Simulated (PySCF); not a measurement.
# Calculated NMR data

- GIAO PBE0/pcSseg-1 shieldings
- coordinates at the GFN2-xTB level
- program: PySCF 2.14.0 with density-fitted response routines
- one computed conformer, relativity neglected, equivalent nuclei averaged, isolated molecule

Shifts are taken against calculated references (same method and geometry level): TMS for ¹H, ¹³C. Where no couplings were computed, multiplicities follow the n + 1 count of equivalent neighbours, and m marks all less simple cases (inequivalent or close neighbours, rings, F or P nearby). Shifts are as computed. Against solution values, carbons near 30 ppm lie about +3 ppm off and those near 130 ppm about +5 ppm. Of 1309 compounds with measured shifts, 239 miss one by over three times the rms of a fit or turn the order of signals round; such compounds aren't used in these exercises. OH and NH positions are gas-phase values without hydrogen bonding to other molecules.

**1.** SMILES O(/C(=C/[SiH2]CC)C#N)C, C₆H₁₁NOSi. ¹H NMR (600 MHz, computed): δ 6.06 (t, 1H), 4.45 (m, 2H), 3.99 (s, 3H), 1.10 (m, 3H), 1.04 (m, 2H). ¹³C{¹H} NMR (computed): δ 150.1, 121.7, 118.1, 58.2, 11.3, 6.7.

**2.** `[H]/N=C\C=C/C(=O)CC[SiH3]`, C₆H₁₁NOSi. ¹H NMR (600 MHz, computed): δ 14.40 (br s, 1H), 8.38 (d, 1H), 6.49 (d, 1H), 6.29 (m, 1H), 4.23 (t, 3H), 2.83 (t, 2H), 0.78 (m, 2H). ¹³C{¹H} NMR (computed): δ 210.9 (C), 163.7 (CH), 143.8 (CH), 139.4 (CH), 43.2 (CH2), 4.6 (CH2).

**3.** SMILES [SiH3]C(N([C@@H](C#C)C)C)=O, C₆H₁₁NOSi. ¹H NMR (600 MHz, computed): δ 6.14 (m, 1H), 4.28 (s, 3H), 3.17 (s, 3H), 1.63 (d, 1H), 1.28 (d, 3H). ¹³C{¹H} NMR (computed): δ 181.6, 89.3, 77.8, 38.5, 31.8, 21.9.

Timing: 3 timed runs behind this (PBE0/pcSseg-1 NMR shielding; inputs of 20 atoms) needed 47 s to 1.7 min of wall time each, on one thread of Arm Neoverse N1 or Arm Neoverse V2. The hosts were shared, so the times are rough.
